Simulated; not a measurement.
Reactions of `CC[BH][AlH2]`.

Program: an electronic-structure code. Geometries: PBE0-D4/def2-TZVP. ΔE: electronic, gas phase. CCSD(T)/CBS is the MP2 limit (def2-TZVPP, def2-QZVPP) plus CCSD(T) − MP2 in def2-TZVPP, frozen cores. This one scheme is used for every species, atoms too. DFT in def2-TZVPP. B3LYP here is the variant with VWN-RPA as its local correlation; programs differ in this. No spin–orbit coupling; open shells (•) take unrestricted orbitals. Spin–orbit coupling would lower the free atoms: a little for Al, B, C. Bonds to Ga are less sure, by a few kJ/mol each and by 10 to 20 or more in all where they break to atoms, as the def2 sets lack core-valence functions. Scalar relativity is left out up to krypton. Each species was taken in one conformer, which may not be the lowest.

```json
{"reaction": "`CC[BH][AlH2]` → `[BH2][AlH2]` + ethylene", "PBE0-D4 (kcal/mol)": "40.3", "B3LYP-D4 (kcal/mol)": "33.9", "ωB97X-V (kcal/mol)": "37.6", "r2SCAN-D4 (kcal/mol)": "38.1", "CCSD(T)/CBS(def2) (kcal/mol)": "34.7"}
{"reaction": "`CC[BH][AlH2]` → Al• + B• + 2 C• + 8 H•", "PBE0-D4 (kcal/mol)": "977.3", "B3LYP-D4 (kcal/mol)": "977.8", "ωB97X-V (kcal/mol)": "978.8", "r2SCAN-D4 (kcal/mol)": "979.3", "CCSD(T)/CBS(def2) (kcal/mol)": "973.2"}
{"reaction": "`CC[BH][AlH2]` → `C[BH][AlH2]` + `[CH2]` (triplet)", "PBE0-D4 (kcal/mol)": "102.2", "B3LYP-D4 (kcal/mol)": "100.8", "ωB97X-V (kcal/mol)": "105.2", "r2SCAN-D4 (kcal/mol)": "97.0", "CCSD(T)/CBS(def2) (kcal/mol)": "102.8"}
{"reaction": "`CC[BH][AlH2]` → `[BH2][Al]([CH3])[CH3]`", "PBE0-D4 (kcal/mol)": "-9.7", "B3LYP-D4 (kcal/mol)": "-10.3", "ωB97X-V (kcal/mol)": "-9.6", "r2SCAN-D4 (kcal/mol)": "-11.3", "CCSD(T)/CBS(def2) (kcal/mol)": "-11.1"}
{"reaction": "`CC[BH][AlH2]` + H₂O → `OC[BH][AlH2]` + CH₄", "PBE0-D4 (kcal/mol)": "10.4", "B3LYP-D4 (kcal/mol)": "9.0", "ωB97X-V (kcal/mol)": "9.4", "r2SCAN-D4 (kcal/mol)": "9.3", "CCSD(T)/CBS(def2) (kcal/mol)": "11.8"}
{"reaction": "`CC[BH][AlH2]` + H₂O → `O[BH][AlH2]` + ethane", "PBE0-D4 (kcal/mol)": "-31.5", "B3LYP-D4 (kcal/mol)": "-33.4", "ωB97X-V (kcal/mol)": "-32.8", "r2SCAN-D4 (kcal/mol)": "-32.5", "CCSD(T)/CBS(def2) (kcal/mol)": "-31.4"}
{"reaction": "`CC[BH][AlH2]` + `OCO` → `CCC(O)O` + `[BH2][AlH2]`", "PBE0-D4 (kcal/mol)": "5.8", "B3LYP-D4 (kcal/mol)": "5.4", "ωB97X-V (kcal/mol)": "3.8", "r2SCAN-D4 (kcal/mol)": "5.0", "CCSD(T)/CBS(def2) (kcal/mol)": "4.0"}
{"reaction": "`CC[BH][AlH2]` + `N[SiH3]` → `CCBN[SiH3]` + `[AlH3]`", "PBE0-D4 (kcal/mol)": "-38.2", "B3LYP-D4 (kcal/mol)": "-40.2", "ωB97X-V (kcal/mol)": "-39.4", "r2SCAN-D4 (kcal/mol)": "-39.2", "CCSD(T)/CBS(def2) (kcal/mol)": "-39.8"}
{"reaction": "`CC[BH][AlH2]` + CH₃NH₂ → `CCBNC` + `[AlH3]`", "PBE0-D4 (kcal/mol)": "-42.5", "B3LYP-D4 (kcal/mol)": "-44.3", "ωB97X-V (kcal/mol)": "-43.5", "r2SCAN-D4 (kcal/mol)": "-43.8", "CCSD(T)/CBS(def2) (kcal/mol)": "-43.7"}
{"reaction": "`CC[BH][AlH2]` + `C[NH][GaH][CH3]` → `CC[N](C)[GaH][CH3]` + `[BH2][AlH2]`", "PBE0-D4 (kcal/mol)": "15.5", "B3LYP-D4 (kcal/mol)": "14.2", "ωB97X-V (kcal/mol)": "14.1", "r2SCAN-D4 (kcal/mol)": "15.4", "CCSD(T)/CBS(def2) (kcal/mol)": "13.9"}
```

Largest T1 diagnostic: 0.018, for Al•.

Wall times of runs on species here (3 to 18 atoms): PBE0-D4/def2-TZVPP single point (20 runs), 0.2 to 13 s each on 2 to 4 threads, plus one NVIDIA H100 GPU for one of the runs; r2SCAN-D4/def2-TZVPP single point (20 runs), 0.45 to 9.5 s each on 2 to 4 threads, plus one NVIDIA H100 GPU for one of the runs; wB97X-V/def2-TZVPP single point (20 runs), 0.5 to 14 s each on 2 to 4 threads, plus one NVIDIA H100 GPU for one of the runs; PBE0-D4/def2-TZVP relaxation (20 runs), 0.8 s to 2.5 min each on 2 to 4 threads, plus one NVIDIA H100 GPU for one of the runs; CCSD(T)/def2-TZVPP single point (20 runs), 0.3 s to 14 min each on 2 to 4 threads, plus one NVIDIA H100 GPU for one of the runs; MP2/def2-QZVPP single point (11 runs), 3.4 to 40 s each on 2 to 4 threads, plus one NVIDIA H100 GPU for one of the runs. They ran on various AMD EPYC, Arm Neoverse and Intel Xeon processors (where recorded). Some hosts and some GPUs were shared, and the program was a development build.
